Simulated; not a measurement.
Geometry optimisation, DFT PBEsol, scalar-relativistic, plane waves, PAW.

input.yaml

```yaml
crystal:
  lattice:
    - [7.67918, 0.0, 0.0]
    - [0.0, 15.358359, 0.0]
    - [0.0, 0.0, 19.2555]
  atoms:
    - { symbol: H, position: [0.409392, 0.0, 0.0519332] }
    - { symbol: H, position: [0.090608, 0.0, 0.0519332] }
    - { symbol: H, position: [0.909392, 0.0, 0.0519332] }
    - { symbol: H, position: [0.590608, 0.0, 0.0519332] }
    - { symbol: H, position: [0.409392, 0.25, 0.0519332] }
    - { symbol: H, position: [0.090608, 0.25, 0.0519332] }
    - { symbol: H, position: [0.909392, 0.25, 0.0519332] }
    - { symbol: H, position: [0.590608, 0.25, 0.0519332] }
    - { symbol: H, position: [0.409392, 0.5, 0.0519332] }
    - { symbol: H, position: [0.090608, 0.5, 0.0519332] }
    - { symbol: H, position: [0.909392, 0.5, 0.0519332] }
    - { symbol: H, position: [0.590608, 0.5, 0.0519332] }
    - { symbol: H, position: [0.409392, 0.75, 0.0519332] }
    - { symbol: H, position: [0.090608, 0.75, 0.0519332] }
    - { symbol: H, position: [0.909392, 0.75, 0.0519332] }
    - { symbol: H, position: [0.590608, 0.75, 0.0519332] }
    - { symbol: Si, position: [0.25, 0.0, 0.0968814] }
    - { symbol: Si, position: [0.75, 0.0, 0.0968814] }
    - { symbol: Si, position: [0.25, 0.25, 0.0968814] }
    - { symbol: Si, position: [0.75, 0.25, 0.0968814] }
    - { symbol: Si, position: [0.25, 0.5, 0.0968814] }
    - { symbol: Si, position: [0.75, 0.5, 0.0968814] }
    - { symbol: Si, position: [0.25, 0.75, 0.0968814] }
    - { symbol: Si, position: [0.75, 0.75, 0.0968814] }
    - { symbol: Si, position: [0.25, 0.125, 0.1673807] }
    - { symbol: Si, position: [0.75, 0.125, 0.1673807] }
    - { symbol: Si, position: [0.25, 0.375, 0.1673807] }
    - { symbol: Si, position: [0.75, 0.375, 0.1673807] }
    - { symbol: Si, position: [0.25, 0.625, 0.1673807] }
    - { symbol: Si, position: [0.75, 0.625, 0.1673807] }
    - { symbol: Si, position: [0.25, 0.875, 0.1673807] }
    - { symbol: Si, position: [0.75, 0.875, 0.1673807] }
    - { symbol: Si, position: [0.0, 0.125, 0.2378801] }
    - { symbol: Si, position: [0.5, 0.125, 0.2378801] }
    - { symbol: Si, position: [0.0, 0.375, 0.2378801] }
    - { symbol: Si, position: [0.5, 0.375, 0.2378801] }
    - { symbol: Si, position: [0.0, 0.625, 0.2378801] }
    - { symbol: Si, position: [0.5, 0.625, 0.2378801] }
    - { symbol: Si, position: [0.0, 0.875, 0.2378801] }
    - { symbol: Si, position: [0.5, 0.875, 0.2378801] }
    - { symbol: Si, position: [0.0, 0.0, 0.3083794] }
    - { symbol: Si, position: [0.5, 0.0, 0.3083794] }
    - { symbol: Si, position: [0.0, 0.25, 0.3083794] }
    - { symbol: Si, position: [0.5, 0.25, 0.3083794] }
    - { symbol: Si, position: [0.0, 0.5, 0.3083794] }
    - { symbol: Si, position: [0.5, 0.5, 0.3083794] }
    - { symbol: Si, position: [0.0, 0.75, 0.3083794] }
    - { symbol: Si, position: [0.5, 0.75, 0.3083794] }
    - { symbol: Si, position: [0.25, 0.0484534, 0.3768014] }
    - { symbol: Si, position: [0.75, 0.0484534, 0.3768014] }
    - { symbol: Si, position: [0.25, 0.2015466, 0.3581055] }
    - { symbol: Si, position: [0.75, 0.2015466, 0.3581055] }
    - { symbol: Si, position: [0.25, 0.5484534, 0.3768014] }
    - { symbol: Si, position: [0.75, 0.5484534, 0.3768014] }
    - { symbol: Si, position: [0.25, 0.7015466, 0.3581055] }
    - { symbol: Si, position: [0.75, 0.7015466, 0.3581055] }
    - { symbol: C, position: [0.085718, 0.6511691, 0.421464], spin: 1.0 }
magnetization:
  spin_polarized: true
basis:
  ecutwfc: 420.0
kpoints:
  mp_grid: { grid: [2, 1, 1] }
hamiltonian:
  xc: pbesol
  pseudopotentials: { kind: paw, paw: { folder: soft_1 } }
scf:
  occupations: { method: fermi_dirac, width: 0.02 }
  lower_state_search: "off"
relax:
  f_tol: 0.03
  max_steps: 60
  adjacent_minimum: "off"
  constraints:
    - { sites: [0, 1, 2, 3, 4, 5, 6, 7, 8, 9, 10, 11, 12, 13, 14, 15, 16, 17, 18, 19, 20, 21, 22, 23] }
```

Launched with:

```bash
$ dft run input.yaml --threads 4 --pin off --max-ram 10240MiB --backend cpu --events-out ev --progress --plain --runs-dir out
```

Question: Where does it end, and by what steps?

Answer: It converged. Limits of this set-up: coarse k mesh, thin slab, slab without dipole correction, PAW files made for another functional, a typed lattice constant that wasn't relaxed here. After 8 steps the energy has fallen by 3.068 eV; C57 moved furthest, 0.86 Å.

```
step  energy less start (eV)  largest force component (eV/Å)  accepted
   0                  0.0000                           2.408       yes
   1                 -1.5408                           2.215       yes
   2                 -2.1655                           1.162       yes
   3                 -2.5338                           0.612       yes
   4                 -2.8911                           0.499       yes
   5                 -3.0283                           0.248       yes
   6                 -3.0624                           0.182       yes
   7                 -3.0595                           0.130        no
   8                 -3.0676                           0.030       yes
```

```xyz
57
Lattice="7.6792 0.0000 0.0000 0.0000 15.3584 0.0000 0.0000 0.0000 19.2555" Properties=species:S:1:pos:R:3
H 3.144 0.000 1.000
H 0.696 0.000 1.000
H 6.983 0.000 1.000
H 4.535 0.000 1.000
H 3.144 3.840 1.000
H 0.696 3.840 1.000
H 6.983 3.840 1.000
H 4.535 3.840 1.000
H 3.144 7.679 1.000
H 0.696 7.679 1.000
H 6.983 7.679 1.000
H 4.535 7.679 1.000
H 3.144 11.519 1.000
H 0.696 11.519 1.000
H 6.983 11.519 1.000
H 4.535 11.519 1.000
Si 1.920 0.000 1.865
Si 5.759 0.000 1.865
Si 1.920 3.840 1.865
Si 5.759 3.840 1.865
Si 1.920 7.679 1.865
Si 5.759 7.679 1.865
Si 1.920 11.519 1.865
Si 5.759 11.519 1.865
Si 1.917 1.924 3.150
Si 5.756 1.924 3.150
Si 1.913 5.760 3.263
Si 5.740 5.744 3.229
Si 1.939 9.601 3.157
Si 5.767 9.596 3.179
Si 1.925 13.436 3.262
Si 5.738 13.443 3.241
Si -0.004 1.876 4.448
Si 3.836 1.866 4.450
Si -0.035 5.764 4.612
Si 3.847 5.788 4.645
Si 0.037 9.565 4.492
Si 3.840 9.554 4.507
Si -0.024 13.503 4.606
Si 3.846 13.449 4.666
Si -0.009 0.092 5.948
Si 3.839 0.080 5.955
Si -0.014 3.780 5.908
Si 3.841 3.778 5.910
Si -0.070 7.715 5.942
Si 4.042 7.735 6.008
Si -0.009 11.522 5.878
Si 3.867 11.446 5.970
Si 1.914 0.501 7.267
Si 5.756 0.487 7.284
Si 1.912 2.663 6.518
Si 5.754 2.644 6.528
Si 1.958 8.182 6.998
Si 5.874 8.224 7.484
Si 1.853 10.854 7.077
Si 5.814 10.400 6.682
C 1.323 9.471 8.005
```

Whether the end is a true minimum wasn't checked by a vibrational analysis.

Run time: 5.7 min on 4 threads of Arm Neoverse V2, with other jobs on the host, peak memory 5.6 GiB.
